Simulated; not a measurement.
The input (input.yaml):

```yaml
crystal:
  periodic: [false, false, false]
  atoms:
    - { symbol: Ge, position_ang: [-0.5318, 0.0324, -0.007] }
    - { symbol: H, position_ang: [1.1191, 0.0311, 1.1051] }
    - { symbol: F, position_ang: [-0.9349, -1.5023, -0.6605] }
    - { symbol: F, position_ang: [-0.8041, 1.4492, -0.925] }
    - { symbol: F, position_ang: [-1.7747, 0.1957, 1.1912] }
    - { symbol: H, position_ang: [1.5768, -0.0651, 0.2391] }
    - { symbol: F, position_ang: [1.3494, -0.141, -0.9429] }
basis:
  gaussian: { orbitals: def2-SVP }
hamiltonian:
  xc: blyp
  dispersion: d4
relax:
  f_tol: 0.15
  max_steps: 25
  restrain:
    - { distance: [0, 6], at: 1.77, k: 30.0 }
    - { distance: [5, 1], at: 0.62, k: 30.0 }
    - { distance: [0, 1], at: 2.81, k: 30.0 }
    - { distance: [5, 6], at: 2.18, k: 30.0 }
```

Launched with:

```bash
$ dft run input.yaml --threads 2 --pin off --max-ram 3072MiB --backend cpu --events-out ev --progress --plain --runs-dir out
```

Hardware: 2 threads of Intel(R) Xeon(R) 6975P-C (Granite Rapids), on a shared host.

Roughly how long does this run take, and how much memory?

8 s, with a peak of 0.15 GiB, for 8 ionic steps.
